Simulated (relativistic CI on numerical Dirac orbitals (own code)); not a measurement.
Electric-dipole transitions in Ac9+

These numbers are calculated, not measured: Dirac-Coulomb-Breit CI, separate exchange-only KLI orbitals for each configuration, model QED (radiative potential, 1s self-energy scaled to tabulated hydrogen-like ionisation energies), unscaled Slater integrals (own radial code, finite nucleus).

Configuration list (outside the closed core [Xe] 4f14): 5d¹⁰6s², 5d¹⁰6s6p, 5d¹⁰6s6d, 5d¹⁰6s5f, 5d¹⁰6s6f, 5d⁹6s²5f, 5d¹⁰6p6d, 5d¹⁰6s6g, 5d¹⁰6s7s, 5d¹⁰5f6d, 5d⁹6s²6p, 5d¹⁰6s7p, 5d⁹6s²5g, 5d¹⁰5g6p, 5d¹⁰6s5g, 5d¹⁰6s7d, 5d¹⁰6s8s, 5d¹⁰5f5g, 5d¹⁰6p6g, 5d¹⁰6s8p, 5d¹⁰6p², 5d⁹5f6p², 5d¹⁰5f², 5d⁹5f³, 5d¹⁰5f6p, 5d⁹5f²6p, 5d¹⁰6d², 5d⁹5f6d², 5d¹⁰6f², 5d⁹5f6f², 5d¹⁰5g², 5d⁹5f5g². Double excitations out of closed p, d and f shells are left out; levels of such configurations are missing from the list, as are those of other unlisted configurations, and high levels can miss mixing partners. Some configurations lack a partner that the ground configuration has and come out too high, among them 5d⁹6s²6p, 5d⁹6s²5g.

```
λ vac (nm)               Lower                Upper   A (s⁻¹)  E lower (cm⁻¹)  E upper (cm⁻¹)
    10.886     5d¹⁰6s² ¹S0 [1]  5d⁹6s²5f ¹P°1 [147]  3.43e+12               0          918582
    18.109   5d¹⁰6s5f ³F°3 [7]   5d¹⁰6s6g ³G4 [132]  4.57e+10          297543          849744
    18.201   5d¹⁰6s5f ³F°4 [8]   5d¹⁰6s6g ³G5 [131]  5.03e+10          300190          849624
    18.472  5d¹⁰6s5f ¹F°3 [10]   5d¹⁰6s6g ¹G4 [134]  5.22e+10          310772          852139
    23.003  5d⁹6s²5f ³H°6 [81]   5d⁹6s²5g ³I7 [336]  1.03e+11          698519         1133240
    23.925   5d¹⁰6s5f ³F°2 [6]    5d¹⁰6s5g ³G3 [90]  9.14e+10          296146          714127
    24.010   5d¹⁰6s5f ³F°3 [7]    5d¹⁰6s5g ³G4 [89]  9.06e+10          297543          714033
    24.168   5d¹⁰6s5f ³F°4 [8]    5d¹⁰6s5g ³G5 [88]  1.01e+11          300190          713954
    24.397  5d¹⁰6s5f ¹F°3 [10]    5d¹⁰6s5g ¹G4 [94]  9.61e+10          310772          720660
    24.410   5d¹⁰5f6p ¹F3 [24]  5d¹⁰5g6p ¹G°4 [149]  5.43e+10          526691          936365
    24.490   5d¹⁰5f6p ³G3 [17]  5d¹⁰5g6p ³H°4 [135]  5.62e+10          450613          858938
    24.497   5d¹⁰5f6p ¹G4 [32]  5d¹⁰5g6p ¹H°5 [155]  5.35e+10          541415          949624
    24.564   5d¹⁰5f6p ³G5 [27]  5d¹⁰5g6p ³H°6 [152]  5.55e+10          534057          941156
    24.574   5d¹⁰5f6p ³F4 [25]  5d¹⁰5g6p ³G°5 [150]  5.21e+10          530576          937517
    24.865   5d¹⁰5f6p ³G4 [19]  5d¹⁰5g6p ³H°5 [137]  6.37e+10          461210          863380
    25.055   5d¹⁰5f6p ³D3 [20]  5d¹⁰5g6p ³F°4 [136]  6.26e+10          462303          861432
    25.097    5d¹⁰5f² ³H4 [43]  5d¹⁰5f5g ³I°5 [180]  8.95e+10          614175         1012623
    25.164    5d¹⁰5f² ³H5 [45]  5d¹⁰5f5g ³I°6 [184]  8.89e+10          617413         1014803
    25.286    5d¹⁰5f² ³H6 [49]  5d¹⁰5f5g ³I°7 [187]  9.85e+10          620684         1016160
    25.420    5d¹⁰5f² ¹I6 [58]  5d¹⁰5f5g ¹K°7 [199]  1.15e+11          638230         1031615
    31.060   5d¹⁰6s6p ³P°2 [4]    5d¹⁰6s7s ³S1 [23]  3.43e+10          198792          520750
    32.229   5d¹⁰6s6p ³P°0 [2]    5d¹⁰6s6d ³D1 [14]  3.02e+10          118285          428567
    33.377   5d¹⁰6s6p ³P°1 [3]    5d¹⁰6s6d ³D2 [13]  4.35e+10          128096          427702
    35.719    5d¹⁰6p² ¹D2 [11]   5d¹⁰6p6d ³F°3 [62]  2.43e+10          368339          648301
    36.078   5d¹⁰5f6p ³G3 [17]   5d¹⁰5f6d ³H°4 [97]  2.09e+10          450613          727793
    36.287   5d¹⁰5f6p ³G4 [19]  5d¹⁰5f6d ³H°5 [103]  1.92e+10          461210          736789
    39.388   5d¹⁰6s6p ¹P°1 [5]    5d¹⁰6s6d ¹D2 [22]  3.63e+10          223737          477621
    40.750  5d¹⁰6s5f ¹F°3 [10]    5d¹⁰5f6p ¹D2 [34]  1.89e+10          310772          556169
    41.320   5d¹⁰6s6d ³D2 [13]   5d¹⁰6s6f ³F°3 [71]  2.96e+10          427702          669714
    41.593   5d¹⁰6s6p ³P°2 [4]    5d¹⁰6s6d ³D3 [16]  2.94e+10          198792          439219
    41.810   5d¹⁰6s6d ³D1 [14]   5d¹⁰6s6f ³F°2 [69]  3.88e+10          428567          667742
    41.844   5d¹⁰6s6p ³P°2 [4]    5d¹⁰6s6d ³D2 [15]  2.23e+10          198792          437776
    42.636   5d¹⁰6s6d ³D3 [16]   5d¹⁰6s6f ³F°4 [73]  5.31e+10          439219          673764
    42.736   5d¹⁰6s6d ³D2 [13]   5d¹⁰6s6f ¹F°3 [66]  1.46e+10          427702          661698
    42.759   5d¹⁰6s5f ³F°4 [8]    5d¹⁰5f6p ³G5 [27]  1.25e+10          300190          534057
    42.901   5d¹⁰5f6p ³F2 [18]   5d¹⁰6p6d ¹F°3 [79]  2.04e+10          454915          688010
    42.912   5d¹⁰6s5f ³F°3 [7]    5d¹⁰5f6p ³F4 [25]  9.05e+09          297543          530576
    43.257   5d¹⁰6s6p ¹P°1 [5]    5d¹⁰5f6p ³F2 [18]  1.62e+10          223737          454915
    44.220   5d¹⁰6s6d ³D2 [15]   5d¹⁰6p6d ³P°2 [67]  2.61e+10          437776          663918
    44.695     5d¹⁰6s² ¹S0 [1]    5d¹⁰6s6p ¹P°1 [5]  1.85e+10               0          223737
    45.802    5d¹⁰6p² ³P1 [12]   5d¹⁰6p6d ³P°2 [39]  1.73e+10          368411          586743
    46.328   5d¹⁰5f6p ³F4 [25]  5d¹⁰5f6d ³G°5 [109]  1.30e+10          530576          746428
    47.017   5d¹⁰5f6p ³G5 [27]  5d¹⁰5f6d ³H°6 [110]  1.82e+10          534057          746746
    47.531   5d¹⁰6s6d ¹D2 [22]   5d¹⁰6p6d ¹F°3 [79]  3.14e+10          477621          688010
    61.685   5d¹⁰6s5f ³F°4 [8]    5d¹⁰5f6p ³D3 [20]  5.43e+09          300190          462303
```

Terms are leading LS components. Brackets give the number of a level in order of energy, since labels repeat. The list gives strong lines, with weight on those to low levels, without lines whose two gauges differ by over a factor of 2.5, among the lowest 400 of 5418 levels, so that lines to higher ones, which can be the strongest, are missing. Levels whose partners in the same complex of configurations lie outside the list can be far off, and so can their lines. Rates are taken at the computed energies, electric ones in the length gauge.

At this charge transitions that keep the count of f electrons are usually good to a few per cent. Levels and lines within the n = 5 or 6 shells can be off by up to 10 % or somewhat more, and those that change n by about 2 %, since core polarisation is missing. Levels that differ in their count of f electrons can be misplaced by several ten thousand cm⁻¹, since the correlation energy of f electrons is missing or only estimated; rates across such gaps can be off by orders of magnitude.

LS names give the leading component of a level, which can be under half, so a name can repeat, a term be missing and a line seem to break the LS rules.

The run behind this needed 11 s of wall time on one thread of Arm Neoverse V2. The host was shared with other jobs.
